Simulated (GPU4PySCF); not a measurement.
Ga2(mu-OMe)2(Me)4 (C6H18Ga2O2), SMILES [CH3][Ga]([O]C)[CH3].[O](C)[Ga]([CH3])[CH3] (of the two monomers; the molecule is their bridged dimer), neutral, multiplicity 1.

Coordinates come from a ωB97X-D3(BJ)/def2-TZVP optimisation. The isomer is the one that the SMILES or the coordinates give; other isomers of the formula were not compared. One conformer was computed; it need not be the lowest.

Two levels are set side by side: TDDFT-PBE/def2-SVPD (GPU4PySCF) and TDDFT-PBE0/def2-SVPD (GPU4PySCF). Vertical, same geometry. The lowest singlet is HOMO→LUMO 99 % with PBE and HOMO→LUMO 97 % with the other functional; states are paired by order. Differences are taken from unrounded values.

```
quantity                              TDDFT-PBE0
------------------------------------  ----------
lowest singlet excitation (eV)              6.17
lowest triplet excitation (TDA) (eV)        5.99
```

### Question
What does TDDFT-PBE give, and how far is it from TDDFT-PBE0? (An estimate is asked for; the answer gives what the named calculation found.)

### Answer

| quantity | TDDFT-PBE | TDDFT-PBE minus TDDFT-PBE0 |
|---|---|---|
| lowest singlet excitation (eV) | 5.16 | -1.01 |
| lowest triplet excitation (TDA) (eV) | 5.07 | -0.92 |

Functionals without exact exchange tend to place singlet excitations lower, as here. Differences between two approximate levels are no errors against the true value.
